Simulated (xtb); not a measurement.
xtb input (GFN1-xTB):

```bash
xtb mol.xyz --gfn 1 --opt tight --chrg 0 --uhf 0
```
mol.xyz:
```
2

Rb    -0.00000000    -0.00000000    -1.92032908
I      0.00000000     0.00000000     1.34060710
```

End of the output:

```
         :::::::::::::::::::::::::::::::::::::::::::::::::::::
         ::                     SUMMARY                     ::
         :::::::::::::::::::::::::::::::::::::::::::::::::::::
         :: total energy              -4.288146806762 Eh    ::
         :: gradient norm              0.000010760037 Eh/a0 ::
         :: HOMO-LUMO gap              1.078173922647 eV    ::
         ::.................................................::
         :: SCC energy                -4.293937459799 Eh    ::
         :: -> electrostatic           0.020408407525 Eh    ::
         :: repulsion energy           0.006072223506 Eh    ::
         :: dispersion energy         -0.000281570469 Eh    ::
         :: halogen bond corr.         0.000000000000 Eh    ::
         :: add. restraining           0.000000000000 Eh    ::
         :: total charge               0.000000000253 e     ::
         :::::::::::::::::::::::::::::::::::::::::::::::::::::

           -------------------------------------------------
          |                Property Printout                |
           -------------------------------------------------

    * Orbital Energies and Occupations

         #    Occupation            Energy/Eh            Energy/eV
      -------------------------------------------------------------
         1        2.0000           -0.7769108             -21.1408
         2        2.0000           -0.3325710              -9.0497
         3        2.0000           -0.3324032              -9.0452
         4        2.0000           -0.3324032              -9.0452 (HOMO)
         5                         -0.2927810              -7.9670 (LUMO)
         6                         -0.1505796              -4.0975
         7                         -0.1505796              -4.0975
         8                          0.0100840               0.2744
         9                          0.0226859               0.6173
        10                          0.0226859               0.6173
        11                          0.0248950               0.6774
        12                          0.0355237               0.9666
        13                          0.0355237               0.9666
      -------------------------------------------------------------
                  HL-Gap            0.0396222 Eh            1.0782 eV
             Fermi-level           -0.3120966 Eh           -8.4926 eV

  Mulliken/CM5 charges         n(s)   n(p)   n(d)
     1Rb    0.31553  0.37762   0.074  0.611  0.000
     2I    -0.31553 -0.37762   1.944  5.373 -0.001

Wiberg/Mayer (AO) data.
largest (>0.10) Wiberg bond orders for each atom

 ---------------------------------------------------------------------------
     #   Z sym  total        # sym  WBO       # sym  WBO       # sym  WBO
 ---------------------------------------------------------------------------
     1  37 Rb   1.218 --     2 I    1.218
     2  53 I    1.218 --     1 Rb   1.218
 ---------------------------------------------------------------------------

Topologies differ in total number of bonds
Writing topology from bond orders to xtbtopo.mol

 dipole moment from electron density (au)
     X       Y       Z
  -0.0000  -0.0000  -3.2672  total (Debye):    8.304

           -------------------------------------------------
          |                Geometry Summary                 |
           -------------------------------------------------

      molecular mass/u    :      212.3721355
   center of mass at/Å    :        0.0000000       0.0000000       0.0254283
  moments of inertia/u·Å² :        0.0000000E+00   0.5334359E+03   0.5334359E+03
rotational constants/cm⁻¹ :             Infinity   0.3160198E-01   0.3160198E-01

 * 1 selected distances

     #   Z          #   Z                                           value/Å
     0   0          0   0                                         0.0000000 (max)

 * 0 distinct bonds (by element types)

   Z      Z             #   av. dist./Å        max./Å        min./Å

optimized geometry written to: xtbopt.xyz

           -------------------------------------------------
          | TOTAL ENERGY               -4.288146806762 Eh   |
          | GRADIENT NORM               0.000010760037 Eh/α |
          | HOMO-LUMO GAP               1.078173922647 eV   |
           -------------------------------------------------
Note: The following floating-point exceptions are signalling: IEEE_DIVIDE_BY_ZERO IEEE_DENORMAL
normal termination of xtb

------------------------------------------------------------------------
------------------------------------------------------------------------
 total:
 SCF:
 ANC optimizer:
```
